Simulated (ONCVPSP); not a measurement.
# An odd input for ONCVPSP 4.0.1 (Po (Z = 84))

Command:

```bash
oncvpsp.x < Po.dat > Po.out
```

Input:

```
# ATOM AND REFERENCE CONFIGURATION
# atsym  z   nc   nv     iexc    psfile
  Po 84.00   11    4  -001012      upf
#
#   n    l    f
    1    0    2.00
    2    0    2.00
    2    1    6.00
    3    0    2.00
    3    1    6.00
    3    2   10.00
    4    0    2.00
    4    1    6.00
    4    2   10.00
    5    0    2.00
    5    1    6.00
    4    3   14.00
    5    2   10.00
    6    0    1.75
    6    1    4.25
#
# PSEUDOPOTENTIAL AND OPTIMIZATION
# lmax
    3
#
#   l,   rc,      ep,       ncon, nbas, qcut
    0    0.10    0.00    4    7    3.00
    1    1.90    0.00    3    6    4.20
    2    1.20    0.00    4    7    9.00
    3    0.85    0.00    3    8   18.80
#
# LOCAL POTENTIAL
# lloc, lpopt,  rc(5),   dvloc0
    4    2    0.60    3.00
#
# VANDERBILT-KLEINMAN-BYLANDER PROJECTORs
# l, nproj, debl
    0    2    1.80
    1    2    1.80
    2    2    2.70
    3    2    0.60
#
# MODEL CORE CHARGE
# icmod, fcfact, rcfact
    3    4.75    1.50
#
# LOG DERIVATIVE ANALYSIS
# epsh1, epsh2, depsh
   -8.00    5.00    0.04
#
# OUTPUT GRID
# rlmax, drl
    6.00    0.01
#
# TEST CONFIGURATIONS
# ncnf
    4
# nvcnf
#   n    l    f
    4
    4    3   14.00
    5    2   10.00
    6    0    2.00
    6    1    4.00
#
    4
    4    3   14.00
    5    2   10.00
    6    0    2.00
    6    1    3.00
#
    4
    4    3   14.00
    5    2   10.00
    6    0    2.00
    6    1    2.00
#
    4
    4    3   14.00
    5    2   10.00
    6    0    1.00
    6    1    4.00
#
```

This is an input that runs to its end, with one change: rc of l = 0 set to 0.10 bohr. The unchanged file is no sound one. Note: ghosts flagged at negative energy: s at -536.9 eV, p at -289.4 eV; GHOST(+) flagged for s at 13.9 eV, p at 96.0 eV. A true bound ghost makes a file unfit for plane-wave use.

Problem. How does the run end?

Solution. The program refuses the input: "test_data: rc < rc(lloc) for l = 0. Not allowed.".

```
ONCVPSP  (Optimized Norm-Conservinng Vanderbilt PSeudopotential)
scalar-relativistic version 4.0.1

test_data: rc < rc(lloc) for l = 0.  Not allowed.
ERROR: test_data found   1 ERROR; stopping
```
